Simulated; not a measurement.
Reactions of `[SH][Zn][Cl]`.

Program: an electronic-structure code. Geometries: PBE0-D4/def2-TZVP. ΔE: electronic, gas phase. CCSD(T)/CBS is the MP2 limit (def2-TZVPP, def2-QZVPP) plus CCSD(T) − MP2 in def2-TZVPP, frozen cores. This one scheme is used for every species. Open shells (•) are unrestricted, without spin–orbit coupling. Scalar relativity is left out up to krypton. One conformer a species, not always the lowest.

```json
{"reaction": "`[SH][Zn][Cl]` + H–F → `[F][Zn][Cl]` + H₂S", "CCSD(T)/CBS(def2) (kcal/mol)": "7.8"}
{"reaction": "`[SH][Zn][Cl]` + CH₃SH → `C[S][Zn][SH]` + HCl", "CCSD(T)/CBS(def2) (kcal/mol)": "?"}
{"reaction": "`[SH][Zn][Cl]` + `O[SiH3]` → `[SiH3][O][Zn][Cl]` + H₂S", "CCSD(T)/CBS(def2) (kcal/mol)": "8.9"}
{"reaction": "`[SH][Zn][Cl]` + `CC(C)BS` → `[SH][Zn][SH]` + `CC(C)BCl`", "CCSD(T)/CBS(def2) (kcal/mol)": "7.8"}
{"reaction": "`[SH][Zn][Cl]` + NH₃ → `[NH2][Zn][SH]` + HCl", "CCSD(T)/CBS(def2) (kcal/mol)": "?"}
{"reaction": "`[SH][Zn][Cl]` → `[SH]`• + `[Cl][Zn]`•", "CCSD(T)/CBS(def2) (kcal/mol)": "86.0"}
{"reaction": "`[SH][Zn][Cl]` + `SBCl` → `[Cl][Zn][Cl]` + `SBS`", "CCSD(T)/CBS(def2) (kcal/mol)": "-6.5"}
```

**Question.** Fill in the missing values. (An estimate is asked.)

**Answer.** Computed: `[SH][Zn][Cl]` + CH₃SH → `C[S][Zn][SH]` + HCl: +11.8 kcal/mol; `[SH][Zn][Cl]` + NH₃ → `[NH2][Zn][SH]` + HCl: +28.8 kcal/mol.

Largest T1 diagnostic: 0.017, for `[Cl][Zn]`•.

Wall-clock times of runs on species here (2 to 14 atoms): PBE0-D4/def2-TZVPP single point (19 runs), 0.15 to 5 s each; PBE0-D4/def2-TZVP vibrational analysis (19 runs), 1.2 s to 3.7 min each. They ran on 2 to 4 threads of various AMD EPYC, Arm Neoverse and Intel Xeon processors (where recorded). Some hosts were shared with other jobs. The program was a development build.
